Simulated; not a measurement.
`C#[C][GeH2][SiH3]` → `[SiH3]C#[C][GeH3]`  (isomerisation)

Calculated with an electronic-structure code (gas phase, PBE0-D4/def2-TZVP geometries, no zero-point term in ΔE). CCSD(T)/CBS is the MP2 limit (def2-TZVPP, def2-QZVPP) plus CCSD(T) − MP2 in def2-TZVPP, frozen cores. Functionals use def2-TZVPP. B3LYP here is the variant with VWN-RPA as its local correlation; programs differ in this. For Ge outer-core shells are correlated without core-valence functions, which leaves a few kJ/mol of doubt a bond. Scalar relativity is left out up to krypton.

CCSD(T)/CBS gives -18.5 kJ/mol.

Another level gave -30.5 kJ/mol. Which?
A. HF/def2-TZVPP
B. B3LYP-D4/def2-TZVPP
C. PBE0-D4/def2-TZVPP
D. MP2/def2-TZVPP

A. HF/def2-TZVPP -30.5, B3LYP-D4 -19.1, PBE0-D4 -12.9, MP2/def2-TZVPP -24.5 kJ/mol.

Largest T1 diagnostic among the species: 0.013.

In def2-TZVPP, CCSD(T) changes the Hartree–Fock value by +10.6 kJ/mol (the triples alone add +0.2 kJ/mol) and MP2 changes it by +6.0 kJ/mol.

CCSD(T)/CBS has its own doubt, a few kJ/mol and more with outer-core shells, so smaller differences from it don't rank the levels.

Wall-clock times of runs on species here (10 atoms): PBE0-D4/def2-TZVPP single point (2 runs), 0.9 to 2.9 s each; CCSD(T)/def2-TZVPP single point (2 runs), 29 s to 2 min each. They ran on 4 threads of AMD EPYC 9R45 or Arm Neoverse V1. The hosts were shared, so the times are rough. The program was a development build.
